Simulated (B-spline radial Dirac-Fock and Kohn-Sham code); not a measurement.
# Scattering functions of Pr²⁺

System: the Pr²⁺ ion in the configuration [Xe] 4f3, inside a Watson sphere of charge -2 and radius 3 Å (a model of the Madelung potential; inside it an electron's potential energy is raised by 9.6 eV).

These are calculated numbers from a B-spline atomic structure program; the model is configuration-average Dirac-Fock orbitals. f₀ is the Fourier transform of the spherical electron density, S the Waller-Hartree incoherent function, and s = sin θ/λ. The electron scattering factor follows from the Mott-Bethe formula f_e = 0.023934 Å⁻¹·(Z − f₀)/s².

| s (Å⁻¹) | f₀ | S | f_e (Å) |
| --- | --- | --- | --- |
| 0 | 57.000 | 0.000 | – |
| 0.07 | 55.526 | 1.560 | 16.968 |
| 0.09 | 54.626 | 2.442 | 12.924 |
| 0.11 | 53.564 | 3.422 | 10.752 |
| 0.13 | 52.375 | 4.454 | 9.383 |
| 0.16 | 50.428 | 6.021 | 8.014 |
| 0.2 | 47.693 | 8.053 | 6.765 |
| 0.25 | 44.326 | 10.451 | 5.619 |
| 0.3 | 41.225 | 12.683 | 4.727 |
| 0.37 | 37.451 | 15.480 | 3.767 |
| 0.46 | 33.429 | 18.473 | 2.892 |
| 0.56 | 29.697 | 21.254 | 2.236 |
| 0.69 | 25.649 | 24.478 | 1.677 |
| 0.85 | 21.788 | 28.078 | 1.233 |
| 1.05 | 18.482 | 32.011 | 0.880 |
| 1.29 | 15.869 | 35.770 | 0.620 |
| 1.58 | 13.383 | 39.057 | 0.437 |
| 1.94 | 10.588 | 42.020 | 0.308 |
| 2.39 | 7.861 | 44.834 | 0.214 |
| 2.93 | 5.975 | 47.382 | 0.148 |
| 3.6 | 4.870 | 49.690 | 0.100 |
| 4.42 | 4.010 | 51.677 | 0.067 |
| 5.43 | 3.055 | 53.290 | 0.045 |

f₀ starts at the number of electrons, 57, and has fallen to half at s ≈ 0.60 Å⁻¹. The sum of ⟨r²⟩ over the electrons is 42.52 bohr². For an ion f_e diverges as s goes to zero, because of the net charge.
